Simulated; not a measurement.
Reactions of `FB(Cl)[O][InH2]`.

Computed with an electronic-structure code on PBE0-D4/def2-TZVP structures; ΔE is electronic, products minus reactants. CBS: MP2 limit from def2 TZ/QZ plus the TZ coupled-cluster correction, frozen cores. This one scheme is used for every species. DFT in def2-TZVPP. def2 core potentials past Kr. For Br, In outer-core shells are correlated without core-valence functions, which leaves a few kJ/mol of doubt a bond. Scalar relativity is left out up to krypton. One conformer a species, not always the lowest. Close contacts that the SMILES don't draw, and that count in the energies: In···O 2.43 Å in `OB(O)[O][InH2]`.

| reaction | B2PLYP (kJ/mol) | ωB97X-V (kJ/mol) | ωB97M-V (kJ/mol) |
| --- | --- | --- | --- |
| `FB(Cl)[O][InH2]` + `O[SiH3]` → `FB(Cl)O[SiH3]` + `[OH][InH2]` | 23 | 24 | 24 |
| `FB(Cl)[O][InH2]` + `N=C=O` → `O=C=NB(F)Cl` + `[OH][InH2]` | 56 | 58 | 58 |
| `FB(Cl)[O][InH2]` + `C=C[O][AlH][OH]` → `[OH][AlH][O]B(F)Cl` + `C=C[O][InH2]` | -2 | 0 | 0 |
| `FB(Cl)[O][InH2]` + `OC(F)(F)F` → `FB(Cl)OC(F)(F)F` + `[OH][InH2]` | 56 | 55 | 55 |
| `FB(Cl)[O][InH2]` + `C=CC(=N)F` → `N=C(F)B(F)Cl` + `C=C[O][InH2]` | 210 | 205 | 207 |
| `FB(Cl)[O][InH2]` + `C=CBr` → `[Br][InH2]` + `C=COB(F)Cl` | -57 | -63 | -63 |
| `FB(Cl)[O][InH2]` + `C=CN=C` → `C=[N][InH2]` + `C=COB(F)Cl` | 122 | 117 | 116 |
| `FB(Cl)[O][InH2]` + HCl → `FB(Cl)Cl` + `[OH][InH2]` | 80 | 80 | 80 |
| `FB(Cl)[O][InH2]` + `C=COB(O)O` → `C=COB(F)Cl` + `OB(O)[O][InH2]` | 14 | 10 | 9 |
| `FB(Cl)[O][InH2]` + H₂ → `FB[O][InH2]` + HCl | 57 | 58 | 58 |

(1) Give the CCSD(T)/CBS values in the same order. (Estimate.)

Largest T1 diagnostic: 0.018, for `N=C=O`.

## Answers

(1) The calculation gave: 24, 59, -1, 55, 212, -54, 123, 82, 6, 55 kJ/mol.

Wall-clock times of runs on species here (2 to 11 atoms): PBE0-D4/def2-TZVPP single point (24 runs), 0.05 to 5.5 s each on 2 to 4 threads; PBE0-D4/def2-TZVP vibrational analysis (23 runs), 0.15 s to 3.7 min each on 2 to 4 threads, plus one NVIDIA H100 GPU for 2 of the runs. They ran on various AMD EPYC, Arm Neoverse and Intel Xeon processors (where recorded). Some hosts and some GPUs were shared with other jobs. The program was a development build.
